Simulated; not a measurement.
The gradient vanishes at this geometry of [YH2]+.

```xyz
3

Y      0.0000     0.0000     0.0000
H      0.0000     0.0000     2.0026
H      0.0000     0.0000    -2.0026
```
Charge +1, spin multiplicity 1.

Q: Minimum or saddle, according to PBE/def2-TZVP with def2 ECPs, restricted?

A: Saddle of order 2, 1300i, 1300i cm⁻¹. Harmonic wavenumbers (cm⁻¹): 1300i, 1300i, 1269, 1587. The lowest imaginary mode moves mainly H2, H3. Stepping along it and relaxing lowers the energy by 143.4 kJ/mol: the bonds are kept, in a shape that is bent, 105° (that point against this one: H–Y 1.89 against 2.00 Å; sorted bond angles differing by up to 75°), and the point group is then C2v (minimum).
